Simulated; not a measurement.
Reactions of CH$_{4}$F$_{2}$O$_{2}$Si (`CO[Si](O)(F)F`).

Program: an electronic-structure code. Geometries: PBE0-D4/def2-TZVP. ΔE: electronic, gas phase. CCSD(T)/CBS is the MP2 limit (def2-TZVPP, def2-QZVPP) plus CCSD(T) − MP2 in def2-TZVPP, frozen cores. This one scheme is used for every species, atoms too. Functionals use def2-TZVPP. B3LYP here is the variant with VWN-RPA as its local correlation; programs differ in this. No spin–orbit coupling; open shells (•) take unrestricted orbitals. Spin–orbit coupling would lower the free atoms: a little for F. Each species was taken in one conformer, which may not be the lowest.

```tsv
reaction	ωB97M-V (kcal/mol)	ωB97X-V (kcal/mol)	B3LYP-D4 (kcal/mol)	CCSD(T)/CBS(def2) (kcal/mol)
`CO[Si](O)(F)F` + H–F → `O[Si](F)(F)F` + CH₃OH	-8.0	-8.1	-7.6	-7.6
`CO[Si](O)(F)F` + BH₃ → `B[Si](O)(F)OC` + H–F	43.4	42.3	42.4	42.4
`CO[Si](O)(F)F` → `[CH2]` (triplet) + `O[Si](O)(F)F`	92.0	94.7	91.0	90.7
`CO[Si](O)(F)F` + `CO[Si](S)(Cl)Cl` → `CO[Si](F)(F)S[Si](Cl)(Cl)OC` + H₂O	11.7	11.7	10.8	11.6
`CO[Si](O)(F)F` + NH₃ → `CO[Si](N)(F)F` + H₂O	9.8	9.9	9.8	9.7
`CO[Si](O)(F)F` → F• + `CO[Si](O)F`•	167.5	165.7	162.0	168.9
`CO[Si](O)(F)F` + `O[SiH](O)O` → `O[SiH](O)O[Si](O)(F)F` + CH₃OH	-5.2	-5.1	-5.7	-5.4
```

Largest T1 diagnostic: 0.014, for `CO[Si](O)F`•.

Wall-clock times of runs on species here: PBE0-D4/def2-TZVP vibrational analysis (12 runs), 0.8 s to 2.9 min each. They ran on 2 to 4 threads of various AMD EPYC and Arm Neoverse processors (where recorded). Some shared hosts; development build.
